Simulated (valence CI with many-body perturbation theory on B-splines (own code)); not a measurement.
# Forbidden lines of Lr97+

Computed by valence CI with perturbative core correlation (CI+MBPT): four valence electrons over a frozen Dirac-Fock core [He], radial functions for each j: 11 s, 11 p, 9 d, 7 f, 5 g, 2 h, 1 i, with the one-electron correlation potential Σ1, the two-electron term Σ2, the three-electron term Σ3, Breit, model QED; selected CI, second order for the rest (own B-spline code, finite nucleus).

No measured spectrum was set against this ion. As an estimate, large intervals hold to a few tenths of a per cent, small ones and those within an open d or f shell to about a per cent. Among the levels kept, up to 260 cm⁻¹ of a level comes from second order outside the variational space, and about a tenth of that is noise between levels of different J, which matters for small intervals.

Lines 1 to 39 of 39 in falling wavelength, among levels below 266120 × 10³ cm⁻¹, chosen from the decays that carry over 1 % of a level's rate. Wavelengths and rates use the calculated energies. Electric multipoles are in the length gauge, E1 and E2 with the static RPA response of the core. Weak lines are less certain than strong ones. Lines between different terms over intervals too small for the method are left out, as are lines whose strength nearly cancels. The highest levels of a list are the least certain.

Levels are named by their leading jj configuration (3d3/2^4 stands for four electrons in 3d with j = 3/2), which in mixed levels can hold well under half, so a name can repeat and another be missing. Letters in brackets count levels of one name in rising energy.

```
λ vac (nm)                       Upper                   Lower  Type   A (s⁻¹)  Branch %
    0.1755  (2s 2p1/2 2p3/2^2) J=2 [a]  (2s 2p1/2^2 2p3/2) J=2    M1  2.22e+12       2.0
    0.1748      (2s^2 2p1/2 2p3/2) J=1      (2s^2 2p1/2^2) J=0    M1  1.93e+12     100.0
    0.1744      (2s^2 2p1/2 2p3/2) J=2      (2s^2 2p1/2^2) J=0    E2  4.63e+10     100.0
    0.1730      (2s^2 2p3/2 3p1/2) J=1  (2s^2 2p1/2 3p1/2) J=0    M1  9.94e+11       1.9
    0.1727          (2s^2 2p3/2^2) J=2  (2s^2 2p1/2 2p3/2) J=2    M1  1.49e+12      23.8
    0.1727          (2s^2 2p3/2^2) J=2  (2s^2 2p1/2 2p3/2) J=2    E2  8.48e+10       1.4
    0.1724          (2s^2 2p3/2^2) J=2  (2s^2 2p1/2 2p3/2) J=1    M1  1.48e+12      23.6
    0.1707      (2s^2 2p3/2 3p1/2) J=2  (2s^2 2p1/2 3p1/2) J=1    M1  1.50e+12       3.0
    0.1703          (2s^2 2p3/2^2) J=0  (2s^2 2p1/2 2p3/2) J=2    E2  1.29e+11       2.0
    0.1699          (2s^2 2p3/2^2) J=0  (2s^2 2p1/2 2p3/2) J=1    M1  3.06e+12      47.2
    0.1626      (2s 2p1/2^2 2p3/2) J=2      (2s^2 2p1/2^2) J=0    M2  1.06e+10      12.8
   0.07368      (2s 2p1/2^2 3p1/2) J=0  (2s 2p1/2^2 2p3/2) J=1    M1  2.08e+12       7.5
   0.07317      (2s^2 2p3/2 3p1/2) J=2      (2s^2 2p3/2^2) J=0    E2  3.79e+12       7.6
   0.07317      (2s^2 2p3/2 3p1/2) J=1      (2s^2 2p3/2^2) J=0    M1  6.87e+11       1.3
   0.07309      (2s^2 2p1/2 3p1/2) J=1  (2s^2 2p1/2 2p3/2) J=2    E2  9.76e+12      42.4
   0.07309      (2s^2 2p1/2 3p1/2) J=1  (2s^2 2p1/2 2p3/2) J=2    M1  1.77e+12       7.7
   0.07306      (2s 2p1/2^2 3p1/2) J=0  (2s 2p1/2^2 2p3/2) J=2    E2  1.95e+13      70.0
   0.07303      (2s^2 2p1/2 3p1/2) J=1  (2s^2 2p1/2 2p3/2) J=1    E2  9.77e+12      42.5
   0.07303      (2s^2 2p1/2 3p1/2) J=1  (2s^2 2p1/2 2p3/2) J=1    M1  3.55e+11       1.5
   0.07272      (2s^2 2p3/2 3p1/2) J=2      (2s^2 2p3/2^2) J=2    E2  1.37e+13      27.6
   0.07272      (2s^2 2p3/2 3p1/2) J=2      (2s^2 2p3/2^2) J=2    M1  1.05e+12       2.1
   0.07272      (2s^2 2p3/2 3p1/2) J=1      (2s^2 2p3/2^2) J=2    E2  9.81e+12      18.3
   0.07272      (2s^2 2p3/2 3p1/2) J=1      (2s^2 2p3/2^2) J=2    M1  1.75e+12       3.3
   0.07267      (2s^2 2p1/2 3p1/2) J=0  (2s^2 2p1/2 2p3/2) J=2    E2  1.95e+13      46.6
   0.07262      (2s^2 2p1/2 3p1/2) J=0  (2s^2 2p1/2 2p3/2) J=1    M1  2.05e+12       4.9
   0.06546      (2s 2p1/2^2 3p3/2) J=2  (2s 2p1/2^2 2p3/2) J=1    E2  3.06e+12       1.1
   0.06497      (2s 2p1/2^2 3p3/2) J=2  (2s 2p1/2^2 2p3/2) J=2    E2  7.47e+12       2.6
   0.06491      (2s^2 2p1/2 3p3/2) J=2  (2s^2 2p1/2 2p3/2) J=2    E2  7.73e+12      10.0
   0.06490      (2s^2 2p1/2 3p3/2) J=1  (2s^2 2p1/2 2p3/2) J=2    E2  5.54e+12       8.1
   0.06486      (2s^2 2p1/2 3p3/2) J=2  (2s^2 2p1/2 2p3/2) J=1    E2  3.34e+12       4.3
   0.06486      (2s^2 2p1/2 3p3/2) J=1  (2s^2 2p1/2 2p3/2) J=1    E2  5.58e+12       8.2
   0.04793      (2s^2 2p1/2 4p3/2) J=1  (2s^2 2p1/2 2p3/2) J=2    E2  2.37e+12       1.2
   0.04793      (2s^2 2p1/2 4p3/2) J=2  (2s^2 2p1/2 2p3/2) J=2    E2  3.14e+12       1.6
   0.04790      (2s^2 2p1/2 4p3/2) J=1  (2s^2 2p1/2 2p3/2) J=1    E2  2.27e+12       1.2
   0.04731      (2s^2 2p1/2 3p3/2) J=2      (2s^2 2p1/2^2) J=0    E2  1.13e+13      14.6
   0.04730      (2s^2 2p1/2 3p3/2) J=1      (2s^2 2p1/2^2) J=0    M1  1.61e+12       2.4
   0.04624      (2s 2p1/2^2 3d3/2) J=2      (2s^2 2p1/2^2) J=0    E2  8.01e+13       6.9
   0.04541      (2s 2p1/2^2 3d5/2) J=2      (2s^2 2p1/2^2) J=0    E2  1.36e+14       2.2
   0.03760      (2s^2 2p1/2 4p3/2) J=2      (2s^2 2p1/2^2) J=0    E2  5.16e+12       2.7
```

Cost: the run behind this took 2.9 min (wall time) on one thread of Arm Neoverse V1. The host was shared with other jobs.
